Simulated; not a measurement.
Q: These are the eigenvalues of the occupied orbitals of an atom or ion with whole-number occupations (hartree). All-electron calculation, scalar-relativistic Kohn-Sham, PBEsol, spin-polarised, spherical densities, point nucleus. Program: a radial shooting solver on a logarithmic mesh with Libxc functionals.

1s up: -7685.435
1s down: -7685.434
2s up: -1587.909
2s down: -1587.909
2p up: -1154.028
2p down: -1154.027
3s up: -428.1389
3s down: -428.1384
3p up: -313.1955
3p down: -313.1951
3d up: -250.1855
3d down: -250.1852
4s up: -124.1358
4s down: -124.1352
4p up: -87.13894
4p down: -87.13834
4d up: -63.20523
4d down: -63.20462
4f up: -41.48921
4f down: -41.48862
5s up: -33.27196
5s down: -33.27088
5p up: -20.90241
5p down: -20.90139
5d up: -12.09005
5d down: -12.08875
6s up: -6.58819
6s down: -6.58539
5f up: -4.09438
5f down: -4.09262
6p up: -3.14386
6p down: -3.14145
6d up: -0.79291
6d down: -0.78046
7s up: -0.70582
7s down: -0.66654
7p up: -0.17659

Which element is it, and in what charge state? The configuration may be excited. Open shells, if any, are filled with parallel spins first.

A: Z = 115, moscovium, charge 0: Mc in [Rn] 5f14 6d10 7s2 7p3. The list shows which subshells hold electrons but not how many an open one holds; the 1s level, -7685.4 hartree, gives Z - s = 124.0 by -(Z - s)^2/2, which with screening and relativity narrows Z to a few neighbours, and the depths of the outer levels then fix element, charge and occupations together.

The calculation behind this needed 0.57 s (wall time) on one thread (processor not recorded).
